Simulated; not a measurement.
Relaxation of [H5O6Si2]+ (intended: bonds 5 H–O, 7 O–Si; reference geometry (rough xTB geometry); pre-relaxed with GFN2-xTB). Method: PBE0/def2-SVP, restricted as run.

Input:
```yaml
crystal:
  periodic: [false, false, false]
  atoms:
    - { symbol: O, position_ang: [-0.020936, 1.874572, -2.460871] }
    - { symbol: Si, position_ang: [-0.573421, 1.109633, -1.201364] }
    - { symbol: O, position_ang: [-2.070144, 1.370729, -0.814236] }
    - { symbol: O, position_ang: [0.312062, 0.147486, -0.3891] }
    - { symbol: Si, position_ang: [0.53408, -0.93484, 0.966319] }
    - { symbol: O, position_ang: [0.470468, 0.023909, 2.238799] }
    - { symbol: O, position_ang: [1.976059, -1.547832, 0.683402] }
    - { symbol: O, position_ang: [-0.685836, -1.953281, 0.836081] }
    - { symbol: H, position_ang: [0.857766, 1.845037, -2.847106] }
    - { symbol: H, position_ang: [-2.714042, 1.947281, -1.235737] }
    - { symbol: H, position_ang: [1.242065, 0.374829, 2.679101] }
    - { symbol: H, position_ang: [2.142511, -2.33273, 0.165549] }
    - { symbol: H, position_ang: [-1.470756, -1.924839, 1.37912] }
basis:
  gaussian: { orbitals: def2-SVP }
hamiltonian:
  xc: pbe0
total_charge: 1
magnetization:
  spin_polarized: false
relax:
  f_tol: 0.004
  max_steps: 150
  escape_saddle: false
```

Output:

```
[...]
these checks for a lower state are left out or cut short: starts, cluster_reference, orbital_swaps, neighbouring_geometries, increment
integrals: 0.12 GiB planned
1442 factors; integrals over basis functions are off by at most 4.0e-4 eV
mean field: 1.04 GiB planned
mean field -28085.90012422 eV, -1032.1377922584 hartree, gradient 2.6e-5 eV, S^2 0.000000; 0 other end points of the search recorded, 0 dependent functions left out
the calculation of the forces begins
reference -28085.90015451 eV, -1032.1377933713 hartree; 40, 40 occupied and 105, 105 virtual orbitals, 1442 factors
relax step  19: F+E_penalty+E_count = -28085.90012422 eV  Δ(F+E_penalty+E_count) = -6.152e-4 eV  max|allowed force component| = 5.779e-2 eV/Å  Δτ_max = 0.0264 Å  (24 SCF iters, accepted)
these checks for a lower state are left out or cut short: starts, cluster_reference, orbital_swaps, neighbouring_geometries, increment
integrals: 0.12 GiB planned
1442 factors; integrals over basis functions are off by at most 4.0e-4 eV
mean field: 1.04 GiB planned
mean field -28085.90030042 eV, -1032.1377987333 hartree, gradient 2.1e-5 eV, S^2 0.000000; 0 other end points of the search recorded, 0 dependent functions left out
the calculation of the forces begins
reference -28085.90033071 eV, -1032.1377998464 hartree; 40, 40 occupied and 105, 105 virtual orbitals, 1442 factors
relax step  20: F+E_penalty+E_count = -28085.90030042 eV  Δ(F+E_penalty+E_count) = -1.762e-4 eV  max|allowed force component| = 2.734e-2 eV/Å  Δτ_max = 0.0133 Å  (25 SCF iters, accepted)
these checks for a lower state are left out or cut short: starts, cluster_reference, orbital_swaps, neighbouring_geometries, increment
integrals: 0.12 GiB planned
1442 factors; integrals over basis functions are off by at most 4.0e-4 eV
mean field: 1.04 GiB planned
mean field -28085.90043899 eV, -1032.1378038259 hartree, gradient 2.2e-5 eV, S^2 0.000000; 0 other end points of the search recorded, 0 dependent functions left out
the calculation of the forces begins
reference -28085.90046928 eV, -1032.1378049390 hartree; 40, 40 occupied and 105, 105 virtual orbitals, 1442 factors
relax step  21: F+E_penalty+E_count = -28085.90043899 eV  Δ(F+E_penalty+E_count) = -1.386e-4 eV  max|allowed force component| = 1.318e-2 eV/Å  Δτ_max = 0.0229 Å  (25 SCF iters, accepted)
these checks for a lower state are left out or cut short: starts, cluster_reference, orbital_swaps, neighbouring_geometries, increment
integrals: 0.12 GiB planned
1442 factors; integrals over basis functions are off by at most 4.0e-4 eV
mean field: 1.04 GiB planned
mean field evaluation 128: about -28085.9044 eV, gradient 5.6e-3 eV
mean field -28085.90052916 eV, -1032.1378071396 hartree, gradient 2.3e-5 eV, S^2 0.000000; 0 other end points of the search recorded, 0 dependent functions left out
the calculation of the forces begins
reference -28085.90055945 eV, -1032.1378082528 hartree; 40, 40 occupied and 105, 105 virtual orbitals, 1442 factors
relax step  22: F+E_penalty+E_count = -28085.90052916 eV  Δ(F+E_penalty+E_count) = -9.017e-5 eV  max|allowed force component| = 1.943e-2 eV/Å  Δτ_max = 0.0276 Å  (25 SCF iters, accepted)
these checks for a lower state are left out or cut short: starts, cluster_reference, orbital_swaps, neighbouring_geometries, increment
integrals: 0.12 GiB planned
1442 factors; integrals over basis functions are off by at most 4.0e-4 eV
mean field: 1.04 GiB planned
mean field -28085.90059526 eV, -1032.1378095686 hartree, gradient 2.2e-5 eV, S^2 0.000000; 0 other end points of the search recorded, 0 dependent functions left out
the calculation of the forces begins
reference -28085.90062555 eV, -1032.1378106818 hartree; 40, 40 occupied and 105, 105 virtual orbitals, 1442 factors
relax step  23: F+E_penalty+E_count = -28085.90059526 eV  Δ(F+E_penalty+E_count) = -6.609e-5 eV  max|allowed force component| = 1.487e-2 eV/Å  Δτ_max = 0.0266 Å  (25 SCF iters, accepted)
these checks for a lower state are left out or cut short: starts, cluster_reference, orbital_swaps, neighbouring_geometries, increment
integrals: 0.12 GiB planned
1442 factors; integrals over basis functions are off by at most 4.0e-4 eV
mean field: 1.04 GiB planned
mean field -28085.90063954 eV, -1032.1378111958 hartree, gradient 2.1e-5 eV, S^2 0.000000; 0 other end points of the search recorded, 0 dependent functions left out
the calculation of the forces begins
reference -28085.90066983 eV, -1032.1378123090 hartree; 40, 40 occupied and 105, 105 virtual orbitals, 1442 factors
relax step  24: F+E_penalty+E_count = -28085.90063954 eV  Δ(F+E_penalty+E_count) = -4.428e-5 eV  max|allowed force component| = 8.909e-3 eV/Å  Δτ_max = 0.0182 Å  (25 SCF iters, accepted)
these checks for a lower state are left out or cut short: starts, cluster_reference, orbital_swaps, neighbouring_geometries, increment
integrals: 0.12 GiB planned
1442 factors; integrals over basis functions are off by at most 4.0e-4 eV
mean field: 1.04 GiB planned
mean field -28085.90065845 eV, -1032.1378118908 hartree, gradient 2.0e-5 eV, S^2 0.000000; 0 other end points of the search recorded, 0 dependent functions left out
the calculation of the forces begins
reference -28085.90068874 eV, -1032.1378130038 hartree; 40, 40 occupied and 105, 105 virtual orbitals, 1442 factors
relax step  25: F+E_penalty+E_count = -28085.90065845 eV  Δ(F+E_penalty+E_count) = -1.891e-5 eV  max|allowed force component| = 7.125e-3 eV/Å  Δτ_max = 0.0119 Å  (25 SCF iters, accepted)
these checks for a lower state are left out or cut short: starts, cluster_reference, orbital_swaps, neighbouring_geometries, increment
integrals: 0.12 GiB planned
1442 factors; integrals over basis functions are off by at most 4.0e-4 eV
mean field: 1.04 GiB planned
mean field -28085.90059955 eV, -1032.1378097261 hartree, gradient 2.1e-5 eV, S^2 0.000000; 0 other end points of the search recorded, 0 dependent functions left out
the calculation of the forces begins
reference -28085.90062984 eV, -1032.1378108394 hartree; 40, 40 occupied and 105, 105 virtual orbitals, 1442 factors
relax step  26: F+E_penalty+E_count = -28085.90059955 eV  Δ(F+E_penalty+E_count) = +5.890e-5 eV  max|allowed force component| = 2.933e-2 eV/Å  Δτ_max = 0.0197 Å  (25 SCF iters, rejected (line search))
these checks for a lower state are left out or cut short: starts, cluster_reference, orbital_swaps, neighbouring_geometries, increment
integrals: 0.12 GiB planned
1442 factors; integrals over basis functions are off by at most 4.0e-4 eV
mean field: 1.04 GiB planned
mean field -28085.90066890 eV, -1032.1378122749 hartree, gradient 1.4e-5 eV, S^2 0.000000; 0 other end points of the search recorded, 0 dependent functions left out
the calculation of the forces begins
reference -28085.90069919 eV, -1032.1378133879 hartree; 40, 40 occupied and 105, 105 virtual orbitals, 1442 factors
relax step  27: F+E_penalty+E_count = -28085.90066890 eV  Δ(F+E_penalty+E_count) = -1.045e-5 eV  max|allowed force component| = 3.022e-3 eV/Å  Δτ_max = 0.0030 Å  (22 SCF iters, accepted)
integrals: 0.12 GiB planned
1442 factors; integrals over basis functions are off by at most 4.0e-4 eV
mean field: 1.04 GiB planned
mean field evaluation 160: about -28059.3426 eV, gradient 1.3e2 eV
mean field -28085.90066890 eV, -1032.1378122749 hartree, gradient 1.4e-5 eV, S^2 0.000000; 1 other end points of the search recorded, 0 dependent functions left out
the calculation of the forces begins
reference -28085.90069919 eV, -1032.1378133879 hartree; 40, 40 occupied and 105, 105 virtual orbitals, 1442 factors
Total energy: -28085.90069919 eV, -1032.1378133879 hartree
Atom 0 at    -0.142866     1.826096    -2.610765 Å, force    -0.000609     0.000711    -0.001217 eV/Å
Atom 1 at    -0.544484     1.151350    -1.230882 Å, force    -0.000491     0.000746    -0.000978 eV/Å
Atom 2 at    -1.997190     1.461864    -0.683734 Å, force    -0.000127     0.000101     0.000011 eV/Å
Atom 3 at     0.444845     0.243332    -0.431238 Å, force     0.000612    -0.001958     0.003022 eV/Å
Atom 4 at     0.527975    -0.829447     0.923955 Å, force     0.000601     0.001719    -0.001008 eV/Å
Atom 5 at     0.421199     0.112663     2.236941 Å, force     0.000167    -0.000509    -0.000044 eV/Å
Atom 6 at     1.966636    -1.568651     0.859643 Å, force     0.000035     0.000001    -0.000371 eV/Å
Atom 7 at    -0.801672    -1.716418     0.616768 Å, force    -0.000782    -0.000420    -0.000471 eV/Å
Atom 8 at     0.711465     1.733134    -3.055392 Å, force     0.000485    -0.000315     0.000287 eV/Å
Atom 9 at    -2.653514     2.022661    -1.120590 Å, force    -0.000014    -0.000095     0.000133 eV/Å
Atom 10 at     1.155014     0.163959     2.859000 Å, force    -0.000319     0.000058     0.000257 eV/Å
Atom 11 at     2.126564    -2.354815     0.328312 Å, force     0.000391    -0.000232    -0.000150 eV/Å
Atom 12 at    -1.214096    -2.245773     1.307938 Å, force     0.000051     0.000193     0.000528 eV/Å
Dipole moment:    -0.128274     0.322591    -0.712714 e Å
```

Vibrations at the relaxed geometry, end of the output:

```
Atom 5 at     0.421199     0.112663     2.236941 Å, force     0.000106    -0.000469    -0.000038 eV/Å
Atom 6 at     1.966636    -1.568651     0.859643 Å, force     0.000095    -0.000076    -0.000342 eV/Å
Atom 7 at    -0.801672    -1.716418     0.616768 Å, force    -0.000689    -0.000358    -0.000396 eV/Å
Atom 8 at     0.711465     1.733134    -3.055392 Å, force     0.000483    -0.000315     0.000290 eV/Å
Atom 9 at    -2.653514     2.022661    -1.120590 Å, force    -0.000017    -0.000090     0.000139 eV/Å
Atom 10 at     1.155014     0.163960     2.859000 Å, force    -0.000343     0.000069     0.000314 eV/Å
Atom 11 at     2.126564    -2.354815     0.328312 Å, force     0.000350    -0.000213    -0.000167 eV/Å
Atom 12 at    -1.214096    -2.245773     1.307938 Å, force    -0.000020     0.000184     0.000513 eV/Å
Dipole moment:    -0.128274     0.322591    -0.712713 e Å
Vibrations: 23.49 34.87 53.74 171.77 186.49 232.72 267.01 282.90 305.67 320.87 330.42 356.55 394.03 416.02 422.29 450.48 575.84 692.06 715.01 723.61 762.51 771.53 865.98 947.78 1050.42 1054.29 1157.28 1249.96 3866.86 3874.10 3919.83 3923.40 3936.76 cm⁻¹, zero-point energy 2.128597 eV
```

Outcome: the intended bonds are there; minimum. Another start of this set ends 0.128 eV lower at this level (same bonds; that end against this one: sorted bond angles differing by up to 11°; O–Si–O–Si torsions 10/14/101/137/172° against 10/46/72/169/171°; C1). Bonds are judged by distance (1.2 times the sum of covalent radii, 1.32 for bridging hydrogen, 1.5 where pieces are held stiffly; atoms across a flat four-ring of two O, N, S or halogen bridges, and doubly bridged s-block atoms, are not joined).
